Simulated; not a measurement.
One start relaxed at several levels (unnamed code in def2-TZVP; correlated levels with the program's default frozen cores; PBE unrestricted, r2SCAN unrestricted, B3LYP (VWN5) unrestricted, PBE0 unrestricted, CCSD(T) unrestricted): [ZnH]+, multiplicity 1.

```xyz
2

Zn     0.5165     0.1211    -0.5275
H     -0.5165    -0.1211     0.5275
```
Charge +1, spin multiplicity 1.

CCSD(T) started from a stationary point reached with PBE0/def2-TZVP. Bonds are judged by distance (1.2 times the sum of covalent radii, 1.32 for bridging hydrogen, 1.5 where pieces are held stiffly; atoms across a flat four-ring of two O, N, S or halogen bridges, and doubly bridged s-block atoms, are not joined).

```json
[
 {"level": "PBE", "first stationary point": "minimum", "lowering from it (kcal/mol)": "0.0", "final structure": "same bonds", "point group": "C∞v", "Zn–H bonds (Å)": "1.541", "lowest mode (cm⁻¹)": "1839", "rough cost (core-s, shared machine)": "8"},
 {"level": "r2SCAN", "first stationary point": "minimum", "lowering from it (kcal/mol)": "0.0", "final structure": "same bonds", "point group": "C∞v", "Zn–H bonds (Å)": "1.521", "lowest mode (cm⁻¹)": "1926", "rough cost (core-s, shared machine)": "10"},
 {"level": "B3LYP (VWN5)", "first stationary point": "minimum", "lowering from it (kcal/mol)": "0.0", "final structure": "same bonds", "point group": "C∞v", "Zn–H bonds (Å)": "1.538", "lowest mode (cm⁻¹)": "1872", "rough cost (core-s, shared machine)": "20"},
 {"level": "PBE0", "first stationary point": "minimum", "lowering from it (kcal/mol)": "0.0", "final structure": "same bonds", "point group": "C∞v", "Zn–H bonds (Å)": "1.535", "lowest mode (cm⁻¹)": "1903", "rough cost (core-s, shared machine)": "10"},
 {"level": "CCSD(T)", "first stationary point": "minimum", "lowering from it (kcal/mol)": "0.0", "final structure": "same bonds", "point group": "C∞v", "Zn–H bonds (Å)": "(withheld)", "lowest mode (cm⁻¹)": "(withheld)", "rough cost (core-s, shared machine)": "200 (from a pre-relaxed start)"}
]
```

Task: Estimate the withheld CCSD(T) entries.

Result: 
- CCSD(T), Zn–H bonds (Å): 1.539
- CCSD(T), lowest mode (cm⁻¹): 1830

No other multiplicity that converged ends lower.
PBE, r2SCAN, B3LYP (VWN5), PBE0: At the end point <S²> = 0.00.
CCSD(T): At the end point <S²> of the reference = 0.00.
CCSD(T): Frozen core orbitals: 5, fewer than the noble-gas cores hold.
